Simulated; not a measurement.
Mulliken charges of C3H4SSe, SMILES `CSC#C[SeH]` from PBE/def2-TZVPP (PBE0-D4/def2-TZVP geometry).

```json
{"atom": "C1", "x (Å)": "-0.660", "y (Å)": "-1.450", "z (Å)": "-1.181", "charge (e)": "-0.272"}
{"atom": "S2", "x (Å)": "1.007", "y (Å)": "-0.764", "z (Å)": "-1.037", "charge (e)": "-0.015"}
{"atom": "C3", "x (Å)": "0.773", "y (Å)": "0.480", "z (Å)": "0.038", "charge (e)": "-0.135"}
{"atom": "C4", "x (Å)": "0.676", "y (Å)": "1.393", "z (Å)": "0.835", "charge (e)": "-0.084"}
{"atom": "Se5", "x (Å)": "0.486", "y (Å)": "2.875", "z (Å)": "1.851", "charge (e)": "0.088"}
{"atom": "H6", "x (Å)": "-1.346", "y (Å)": "-0.701", "z (Å)": "-1.572", "charge (e)": "0.126"}
{"atom": "H7", "x (Å)": "-1.004", "y (Å)": "-1.818", "z (Å)": "-0.216", "charge (e)": "0.125"}
{"atom": "H8", "x (Å)": "-0.584", "y (Å)": "-2.281", "z (Å)": "-1.884", "charge (e)": "0.116"}
{"atom": "H9", "x (Å)": "0.742", "y (Å)": "2.220", "z (Å)": "3.149", "charge (e)": "0.051"}
```

Problem. By hand: the dipole of these point charges (1 e Å = 4.8032 D).

Solution. Σ q r = (-0.279, 0.010, 0.141) e Å, of length 0.313 e Å = 1.50 D.

Problem. How does the dipole of the full density compare? (Estimate.)

Solution. The program gave: (-0.274, -0.170, 0.054) e Å, 1.57 D; the point charges give 0.96 times that, at 36° from its direction.

Point charges leave out the atoms' own dipoles, such as those of lone pairs, and Mulliken's split depends on the basis, so the two needn't agree.

Wall-clock times of runs on this molecule (9 atoms): PBE0-D4/def2-TZVPP single point, 3.3 s; PBE0-D4/def2-TZVP relaxation, 37 s; PBE0-D4/def2-TZVP vibrational analysis, 2.4 min. They ran on 4 threads (processor not recorded). The program was a development build.
